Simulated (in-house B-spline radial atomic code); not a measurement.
Checks on a self-consistent run for Fm³⁺, [Rn] (5f5/2)6 (5f7/2)5. Computed with a radial B-spline atomic code at the basis-set limit: Dirac-Hartree-Fock, average of the jj configuration, Fermi nucleus of rms radius 5.88517 fm.

```tsv
orbital	q	ε (Eh)	<1/r>	<r²>	small-component weight
1s1/2	2	-5257.42111	143.397	0.000205095	0.15514
2s1/2	2	-1022.91066	37.0062	0.0029753	0.037227
2p1/2	2	-988.55684	37.0018	0.00201041	0.037448
2p3/2	4	-773.50358	25.1067	0.00316339	0.030475
3s1/2	2	-269.13962	13.3214	0.0193121	0.012942
3p1/2	2	-253.41077	13.2315	0.0172085	0.012914
3p3/2	4	-202.32756	10.0834	0.0232016	0.010876
3d3/2	4	-178.05941	9.96533	0.0172715	0.010731
3d5/2	6	-168.29151	9.3897	0.0188391	0.010247
4s1/2	2	-74.38091	5.70094	0.0880317	0.0048249
4p1/2	2	-67.04968	5.59307	0.0869304	0.0047283
4p3/2	4	-53.02261	4.54489	0.111778	0.0039929
4d3/2	4	-41.49765	4.36468	0.10898	0.0037608
4d5/2	6	-38.98677	4.16186	0.116579	0.0035806
4f5/2	6	-23.81189	3.91372	0.105459	0.0032178
4f7/2	8	-23.09531	3.83455	0.109227	0.003138
5s1/2	2	-18.55870	2.55528	0.364981	0.0016255
5p1/2	2	-15.48489	2.44201	0.390323	0.0015226
5p3/2	4	-11.84432	2.05382	0.499016	0.0012551
5d3/2	4	-7.30740	1.82847	0.609231	0.0010312
5d5/2	6	-6.64088	1.75107	0.65265	0.00097015
5f5/2	6	-1.62747	1.27445	1.27689	0.00054873
5f7/2	5	-1.51232	1.23484	1.37376	0.00052038
6s1/2	2	-3.70673	1.06913	1.7767	0.00039821
6p1/2	2	-2.69486	0.970796	2.12723	0.00033749
6p3/2	4	-2.03444	0.794615	2.95059	0.00023721
```

Electron-electron repulsion V_ee = 12208.7998 hartree.

**Question.** What total energy follows from the eigenvalues?

**Answer.** The eigenvalues count the repulsion twice, so E = Σqε - V_ee = -22653.493 - 12208.800 = -34862.292 hartree; the run printed -34862.292.

**Question.** Does the Dirac virial theorem hold?

**Answer.** For a point nucleus E = -2c²Σq·w, with w the small-component weight. Here Σq·w = 0.92674 and c = 137.0360, so the ratio E/(-2c²Σq·w) is 1.001608; the finite nucleus accounts for the departure from 1.

**Question.** What diamagnetic shielding (Lamb formula) and susceptibility (Langevin formula) do the radii give?

**Answer.** σ = (α²/3)Σq<1/r> = 919.342/(3·137.036²) = 16319 ppm, and χ = -0.79199×10⁻⁶·Σq<r²> = -37.86×10⁻⁶ cm³/mol with Σq<r²> = 47.81 bohr². Both are non-relativistic formulas without the paramagnetism of open shells; for so heavy an element the full relativistic shielding is larger by tens of per cent and can be twice as large.

Run time: the calculation behind this needed 1.9 s (wall time) on one thread (processor not recorded).
